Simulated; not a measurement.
Born–Oppenheimer molecular dynamics of BCl2H5OSi (10 atoms, charge 0, multiplicity 1). It starts at the highest image of a converged band. Of that band: Neighbouring images differ by up to 1.8 eV, so the band resolves the path poorly. A vibrational analysis at the climbing image gives one clearly imaginary mode, 1270i cm⁻¹: a first-order saddle point.

Computed with RKS BLYP-D4/6-31G* in the program.

- ensemble: NVE (velocity Verlet)
- time step: 0.5 fs
- steps asked: 179
- starting velocities drawn for: 100 K
- seed: 10223

Frames 5 fs apart, positions in Å, forces in eV/Å.

Velocities at 25 fs (Å/ps):

```
B 7.45 18.24 -7.77
O -3.65 0.91 5.97
H -0.07 -17.36 -10.67
Cl -1.19 -0.28 0.68
Cl -0.13 -1.75 0.70
Si 0.17 -1.18 -3.67
H -2.71 -13.94 7.78
H 11.48 27.65 22.60
H -6.28 -19.31 4.67
H 17.31 -82.96 17.92
```

```xyz
10
Properties=species:S:1:pos:R:3:forces:R:3 time_fs=25 energy_less_start_eV=-0.745 T=820
B 0.171 0.498 0.126 0.04 -0.75 -0.50
O -0.111 -0.537 1.689 -0.16 -0.37 0.30
H -1.074 -0.712 1.715 -0.14 -0.06 0.17
Cl 1.632 -0.376 -0.598 -0.54 0.24 0.17
Cl -1.490 0.205 -0.749 0.82 -0.02 0.63
Si 0.522 2.348 0.753 0.45 0.91 0.03
H 1.779 2.493 1.575 -0.15 -0.21 0.07
H 0.827 3.168 -0.466 -0.13 0.03 -0.03
H -0.573 3.048 1.507 -0.07 -0.16 -0.02
H 0.265 -0.623 2.612 -0.12 0.39 -0.82
10
Properties=species:S:1:pos:R:3:forces:R:3 time_fs=30 energy_less_start_eV=-0.638 T=717
B 0.207 0.574 0.078 -0.53 -2.25 -1.31
O -0.128 -0.536 1.727 -0.67 -0.05 0.23
H -1.077 -0.806 1.686 0.28 0.03 0.08
Cl 1.624 -0.376 -0.594 -0.41 0.32 0.08
Cl -1.488 0.196 -0.743 1.03 0.20 0.62
Si 0.525 2.347 0.736 0.52 1.78 0.89
H 1.744 2.399 1.619 -0.11 -0.14 0.04
H 0.868 3.307 -0.365 -0.16 -0.10 -0.12
H -0.610 2.934 1.526 -0.02 -0.07 -0.07
H 0.289 -0.967 2.514 0.07 0.28 -0.44
10
Properties=species:S:1:pos:R:3:forces:R:3 time_fs=35 energy_less_start_eV=-0.692 T=769
B 0.231 0.604 0.003 -1.02 -2.02 -1.13
O -0.153 -0.534 1.770 0.43 -0.82 1.16
H -1.054 -0.898 1.671 -0.32 0.09 -0.21
Cl 1.614 -0.375 -0.590 0.03 0.02 -0.20
Cl -1.478 0.189 -0.733 0.95 0.26 0.35
Si 0.532 2.361 0.727 0.20 1.40 1.01
H 1.687 2.275 1.673 0.09 0.07 0.03
H 0.872 3.423 -0.288 -0.11 -0.22 -0.01
H -0.653 2.805 1.529 -0.01 0.10 -0.07
H 0.334 -1.267 2.281 -0.24 1.12 -0.92
10
Properties=species:S:1:pos:R:3:forces:R:3 time_fs=40 energy_less_start_eV=-0.823 T=895
B 0.233 0.592 -0.095 -1.19 -0.07 0.07
O -0.177 -0.542 1.824 -0.38 -0.74 0.13
H -1.060 -0.949 1.619 0.19 0.54 0.01
Cl 1.604 -0.373 -0.587 0.69 -0.65 -0.55
Cl -1.463 0.183 -0.721 0.49 0.07 -0.12
Si 0.541 2.386 0.726 -0.20 -0.20 0.90
H 1.645 2.168 1.729 0.02 0.29 -0.17
H 0.853 3.496 -0.218 0.06 0.03 -0.10
H -0.698 2.699 1.514 0.07 0.24 -0.08
H 0.369 -1.363 1.929 0.24 0.48 -0.09
10
Properties=species:S:1:pos:R:3:forces:R:3 time_fs=45 energy_less_start_eV=-0.676 T=753
B 0.210 0.578 -0.193 -0.48 1.73 1.06
O -0.202 -0.563 1.883 1.30 -1.38 -0.78
H -1.064 -0.899 1.560 -0.31 0.13 0.12
Cl 1.598 -0.376 -0.587 1.00 -1.05 -0.71
Cl -1.444 0.178 -0.710 -0.38 -0.25 -0.64
Si 0.548 2.409 0.732 -0.57 -1.03 0.20
H 1.612 2.126 1.750 0.13 0.32 -0.12
H 0.847 3.568 -0.167 0.11 -0.02 0.01
H -0.728 2.649 1.483 0.07 0.30 -0.01
H 0.421 -1.295 1.515 -0.86 1.25 0.87
10
Properties=species:S:1:pos:R:3:forces:R:3 time_fs=50 energy_less_start_eV=-0.517 T=600
B 0.178 0.600 -0.268 1.15 2.19 1.29
O -0.215 -0.598 1.931 -0.55 0.12 -0.10
H -1.103 -0.803 1.544 0.16 0.11 0.48
Cl 1.599 -0.386 -0.593 0.51 -0.72 -0.63
Cl -1.428 0.171 -0.703 -1.36 -0.50 -1.01
Si 0.550 2.425 0.740 -0.70 -0.86 -0.39
H 1.610 2.155 1.745 0.22 0.15 0.04
H 0.865 3.632 -0.113 0.06 -0.23 0.06
H -0.742 2.669 1.451 0.03 0.25 0.09
H 0.358 -1.045 1.285 0.49 -0.51 0.17
10
Properties=species:S:1:pos:R:3:forces:R:3 time_fs=55 energy_less_start_eV=-0.415 T=501
B 0.170 0.668 -0.315 1.71 1.31 0.98
O -0.230 -0.636 1.975 0.78 0.01 -0.89
H -1.140 -0.686 1.619 -0.07 -0.10 0.18
Cl 1.603 -0.400 -0.602 -0.13 -0.02 -0.50
Cl -1.421 0.161 -0.703 -1.30 -0.36 -0.99
Si 0.547 2.433 0.745 -0.40 -0.48 -0.01
H 1.650 2.221 1.741 -0.11 -0.04 -0.11
H 0.898 3.649 -0.052 0.05 -0.06 -0.23
H -0.747 2.745 1.437 0.11 0.06 0.08
H 0.328 -0.829 1.152 -0.63 -0.31 1.49
10
Properties=species:S:1:pos:R:3:forces:R:3 time_fs=60 energy_less_start_eV=-0.408 T=495
B 0.197 0.764 -0.341 0.84 -0.69 0.34
O -0.240 -0.672 2.015 -0.99 0.44 2.18
H -1.176 -0.592 1.742 0.12 -0.10 -0.05
Cl 1.607 -0.414 -0.615 -0.64 0.74 -0.27
Cl -1.422 0.149 -0.709 -0.14 0.23 -0.61
Si 0.540 2.438 0.750 -0.03 0.47 0.13
H 1.670 2.277 1.718 -0.14 -0.23 0.00
H 0.941 3.646 -0.042 -0.04 -0.09 -0.29
H -0.729 2.836 1.442 0.06 -0.12 0.05
H 0.257 -0.728 1.220 0.94 -0.65 -1.47
10
Properties=species:S:1:pos:R:3:forces:R:3 time_fs=65 energy_less_start_eV=-0.301 T=392
B 0.242 0.845 -0.359 -0.30 -2.44 -0.13
O -0.254 -0.702 2.072 0.70 0.26 -0.62
H -1.195 -0.518 1.849 0.36 -0.15 -0.24
Cl 1.606 -0.423 -0.630 -0.73 1.20 -0.18
Cl -1.424 0.138 -0.720 0.83 0.82 -0.32
Si 0.533 2.447 0.756 0.32 1.25 -0.02
H 1.664 2.282 1.698 0.07 -0.26 0.18
H 0.975 3.620 -0.094 -0.14 -0.19 -0.07
H -0.698 2.899 1.460 -0.11 -0.16 0.04
H 0.247 -0.759 1.194 -1.01 -0.33 1.35
10
Properties=species:S:1:pos:R:3:forces:R:3 time_fs=70 energy_less_start_eV=-0.309 T=399
B 0.282 0.873 -0.379 -0.81 -2.92 -0.02
O -0.264 -0.728 2.131 -0.19 0.48 1.63
H -1.171 -0.477 1.906 -0.50 0.04 -0.06
Cl 1.600 -0.425 -0.646 -0.66 1.32 -0.12
Cl -1.420 0.133 -0.732 1.14 0.98 -0.16
Si 0.529 2.465 0.762 0.59 0.78 0.08
H 1.664 2.229 1.711 -0.13 -0.05 -0.04
H 0.979 3.558 -0.166 -0.06 0.11 0.04
H -0.690 2.926 1.486 -0.09 -0.14 -0.05
H 0.130 -0.884 1.285 0.71 -0.60 -1.31
10
Properties=species:S:1:pos:R:3:forces:R:3 time_fs=75 energy_less_start_eV=-0.424 T=510
B 0.305 0.840 -0.398 -1.11 -1.80 0.62
O -0.273 -0.749 2.200 -0.24 0.00 -1.53
H -1.192 -0.444 1.952 0.68 -0.30 0.27
Cl 1.590 -0.418 -0.663 -0.23 0.88 -0.20
Cl -1.410 0.134 -0.746 1.00 0.82 -0.15
Si 0.529 2.490 0.768 0.40 -0.28 -0.43
H 1.639 2.165 1.720 -0.07 0.17 -0.05
H 0.969 3.519 -0.226 0.02 0.30 0.19
H -0.701 2.919 1.498 0.00 -0.08 -0.13
H 0.057 -1.099 1.305 -0.44 0.30 1.40
10
Properties=species:S:1:pos:R:3:forces:R:3 time_fs=80 energy_less_start_eV=-0.551 T=632
B 0.302 0.767 -0.404 -1.21 0.04 1.20
O -0.282 -0.767 2.258 0.79 0.23 0.69
H -1.159 -0.447 2.037 -0.98 0.31 -0.19
Cl 1.579 -0.405 -0.682 0.45 0.05 -0.30
Cl -1.392 0.140 -0.761 0.52 0.44 -0.17
Si 0.533 2.513 0.770 0.08 -1.04 -1.19
H 1.603 2.139 1.724 0.20 0.24 0.16
H 0.962 3.545 -0.239 0.00 0.17 0.36
H -0.717 2.895 1.484 -0.04 0.03 -0.06
H -0.059 -1.318 1.498 0.19 -0.47 -0.50
```

Of the whole run (90 fs, mean temperature of the second half 544 K): The conserved energy stayed within 0.12 meV per atom of its start (net change -0.018 meV per atom), so the integration is sound. The kinetic energy rose, since the run started high on the potential surface and went downhill. It ends in pieces (BCl2H3Si + H2O), so much of that is their flight and rotation, not heat. A run of 0.089 ps of so small a system gives no equilibrium averages. The orbitals stay closed-shell, which can raise the energy where a bond breaks towards radicals; this wasn't checked here.

The run took 18 min on 2 threads of AMD EPYC 7571, on a shared host, peak memory 0.16 GiB.
